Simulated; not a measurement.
Results of a calculation; reference values are marked as such.
Species: Po+. Configuration: [Xe] 4f13 5d9 6s2 6p5 (not the ground configuration).

Code: a radial shooting solver on a logarithmic mesh with Libxc functionals. Model: Dirac Kohn-Sham, PBEsol, spin-unpolarised, spherical densities, finite nucleus; open shells are shared between the two j in proportion to 2j + 1; Fermi nuclear charge, rms radius 5.5628 fm.

Energy parts (eV):
total: -604809.88
kinetic: 709696.18
electron-nucleus: -1532874.92
Hartree: 229230.91
exchange-correlation: -10862.06

Orbitals (lengths in bohr, moments of r in powers of bohr; r(90%) holds 90 % of the orbital's charge):
orbital     occ.  eigenvalue (eV)  r(90%)
1s1/2          2        -93041.13  0.0285
2s1/2          2        -16811.44   0.102
2p1/2          2        -16170.68  0.0887
2p3/2          4        -13716.25   0.101
3s1/2          2        -4111.533   0.248
3p1/2          2        -3819.565   0.240
3p3/2          4        -3268.163   0.263
3d3/2          4        -2787.641   0.237
3d5/2          6        -2671.186   0.243
4s1/2          2        -983.8107   0.529
4p1/2          2        -855.9085   0.536
4p3/2          4        -717.8999   0.584
4d3/2          4        -509.3098   0.603
4d5/2          6        -483.4191   0.618
4f5/2    5.57143        -212.3275   0.660
4f7/2    7.42857        -206.1781   0.668
5s1/2          2        -196.7642    1.13
5p1/2          2        -150.7226    1.21
5p3/2          4        -121.9212    1.32
5d3/2        3.6         -55.4992    1.61
5d5/2        5.4         -51.5608    1.66
6s1/2          2         -29.4925    2.72
6p1/2    1.66667         -18.3511    3.22
6p3/2    3.33333         -14.7345    3.62

The highest occupied level is 6p3/2 at -14.734 eV. The density falls to 0.001 e/bohr^3 at r = 4.32 bohr. The electron density at the nucleus is 3.212e+06 e/bohr^3.

Cost: the run behind this took 0.17 s of wall time on one thread (processor not recorded).
